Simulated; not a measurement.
Geometry optimisation, DFT PBE, scalar-relativistic, plane waves, PAW.

Input:

```yaml
accuracy: low
crystal:
  lattice:
    - [8.16, 0.0, 0.0]
    - [0.0, 5.769991, 0.0]
    - [0.0, 0.0, 17.327494]
  atoms:
    - { symbol: Au, position: [0.25, 0.25, 0.0577118] }
    - { symbol: Au, position: [0.75, 0.25, 0.0577118] }
    - { symbol: Au, position: [0.25, 0.75, 0.0577118] }
    - { symbol: Au, position: [0.75, 0.75, 0.0577118] }
    - { symbol: Au, position: [0.0, 0.0, 0.1409608] }
    - { symbol: Au, position: [0.5, 0.0, 0.1409608] }
    - { symbol: Au, position: [0.0, 0.5, 0.1409608] }
    - { symbol: Au, position: [0.5, 0.5, 0.1409608] }
    - { symbol: Au, position: [0.25, 0.25, 0.2242099] }
    - { symbol: Au, position: [0.75, 0.25, 0.2242099] }
    - { symbol: Au, position: [0.25, 0.75, 0.2242099] }
    - { symbol: Au, position: [0.75, 0.75, 0.2242099] }
    - { symbol: Au, position: [0.0, 0.0, 0.307459] }
    - { symbol: Au, position: [0.5, 0.0, 0.307459] }
    - { symbol: Au, position: [0.0, 0.5, 0.307459] }
    - { symbol: Au, position: [0.5, 0.5, 0.307459] }
basis:
  ecutwfc: 420.0
kpoints:
  mp_grid: { grid: [2, 2, 1] }
hamiltonian:
  xc: pbe
scf:
  occupations: { method: fermi_dirac, width: 0.05 }
  lower_state_search: "off"
relax:
  f_tol: 0.08
  max_steps: 25
  adjacent_minimum: "off"
  constraints: [{ sites: [0, 1, 2, 3] }]
```

Launched with:

```bash
$ dft run input.yaml --threads 4 --pin off --max-ram 10240MiB --backend cpu --events-out ev --progress --plain --runs-dir out
```

Task: Where does it end, and by what steps?

Result: It converged. Limits of this set-up: coarse k mesh, thin slab, slab without dipole correction, a typed lattice constant that wasn't relaxed here, low accuracy level. After 2 steps the energy has fallen by 0.436 eV; Au9 moved furthest, 0.15 Å.

| step | energy less start (eV) | largest force component (eV/Å) | accepted |
| --- | --- | --- | --- |
| 0 | 0.0000 | 0.866 | yes |
| 1 | -0.4122 | 0.186 | yes |
| 2 | -0.4362 | 0.028 | yes |

```xyz
16
Lattice="8.1600 0.0000 0.0000 0.0000 5.7700 0.0000 0.0000 0.0000 17.3275" Properties=species:S:1:pos:R:3
Au 2.040 1.442 1.000
Au 6.120 1.442 1.000
Au 2.040 4.327 1.000
Au 6.120 4.327 1.000
Au 0.000 0.000 2.335
Au 4.080 0.000 2.335
Au 0.000 2.885 2.335
Au 4.080 2.885 2.335
Au 2.040 1.442 4.031
Au 6.120 1.442 4.031
Au 2.040 4.327 4.031
Au 6.120 4.327 4.031
Au 0.000 0.000 5.367
Au 4.080 0.000 5.367
Au 0.000 2.885 5.367
Au 4.080 2.885 5.367
```

Whether the end is a true minimum wasn't checked by a vibrational analysis.

Time of the run: 17 s on 4 threads of Intel(R) Xeon(R) Platinum 8488C (Sapphire Rapids) (shared host), peak memory 2.4 GiB.
